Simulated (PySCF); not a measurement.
B(F)(Cl)2(NH3) (BCl2FH3N), SMILES FB(Cl)Cl.N (of its parts, which are bonded in the computed structure), neutral, multiplicity 1. Atoms are numbered in the order given.

```xyz
8

B      0.2192    -0.2338     0.0000
F      1.4189    -0.8828     0.0000
Cl    -0.1161     0.7095    -1.5492
Cl    -0.1161     0.7095     1.5492
N     -0.9176    -1.4248     0.0000
H     -1.8565    -1.0148     0.0000
H     -0.8195    -2.0110    -0.8365
H     -0.8195    -2.0110     0.8365
```
Charge 0, spin multiplicity 1.

Geometry optimised at TPSSh-D3(BJ)/def2-SVP.

The numbers are results of PBE/def2-TZVP in PySCF, not measurements.

Atomic charges (e):

```
atom  Mulliken    IAO
----  --------  -----
B1        0.26   0.31
F2       -0.24  -0.36
Cl3      -0.24      ?
Cl4      -0.24      ?
N5       -0.39      ?
H6        0.29      ?
H7        0.28      ?
H8        0.28      ?
```

### Question
What belongs in the gaps? (Estimate from the structure and the level; the computed values follow.)

### Answer

- Cl3, IAO: -0.21
- Cl4, IAO: -0.21
- N5, IAO: -0.46
- H6, IAO: 0.32
- H7, IAO: 0.31
- H8, IAO: 0.31

Computed Mayer and Wiberg (Löwdin basis) orders of the bonds:
```
bond    Mayer  Wiberg
------  -----  ------
B1–F2    1.18    2.00
B1–Cl3   1.12    1.91
B1–Cl4   1.12    1.91
B1–N5    0.69    1.08
N5–H6    0.90    0.90
N5–H7    0.89    0.89
N5–H8    0.89    0.89
```
